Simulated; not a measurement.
Species: Md LIX. Configuration: [Kr] 4d7 (the NIST ground configuration). All-electron calculation, non-relativistic Kohn-Sham, PBE, spin-polarised, spherical densities, point nucleus; open shells are filled with parallel spins first (spin-orbit coupling, left out, can overturn this in heavy ions); relativity is left out, which matters for an element this heavy. Program: a radial shooting solver on a logarithmic mesh with Libxc functionals.

Normalised radial functions P(r) = r R(r), r in bohr:

| r | 3d down | 4p up |
|---|---|---|
| 0.001845 | 0.0004 | 0.0185 |
| 0.002346 | 0.0008 | 0.0292 |
| 0.002982 | 0.0016 | 0.0456 |
| 0.003791 | 0.0031 | 0.0707 |
| 0.004819 | 0.0062 | 0.1084 |
| 0.006127 | 0.0122 | 0.1637 |
| 0.007788 | 0.0237 | 0.2425 |
| 0.009822 | 0.0444 | 0.3463 |
| 0.01249 | 0.0836 | 0.4850 |
| 0.01587 | 0.1538 | 0.6504 |
| 0.02018 | 0.2749 | 0.8226 |
| 0.02565 | 0.4739 | 0.9572 |
| 0.03261 | 0.7809 | 0.9809 |
| 0.04146 | 1.2164 | 0.8017 |
| 0.0527 | 1.7668 | 0.3501 |
| 0.06646 | 2.3347 | -0.3173 |
| 0.08449 | 2.8059 | -1.0388 |
| 0.1074 | 2.9584 | -1.3970 |
| 0.1365 | 2.6519 | -0.9960 |
| 0.1736 | 1.9433 | 0.1847 |
| 0.2207 | 1.1089 | 1.5502 |
| 0.2805 | 0.4638 | 2.2224 |
| 0.3566 | 0.1312 | 1.8474 |
| 0.4497 | 0.0243 | 0.9892 |
| 0.5717 | 0.0023 | 0.3146 |
| 0.7268 | 0.0001 | 0.0546 |
| 0.9239 | 0.0000 | 0.0045 |

3d down: eigenvalue -7775.8 eV, 0 radial nodes, <r> = 0.124 bohr, 90 % of the charge inside 0.190 bohr. 4p up: eigenvalue -3991.4 eV, 2 radial nodes at r = 0.0599, 0.168 bohr, <r> = 0.291 bohr, 90 % of the charge inside 0.414 bohr.

Cost: the run behind this took 0.15 s on one thread (processor not recorded).
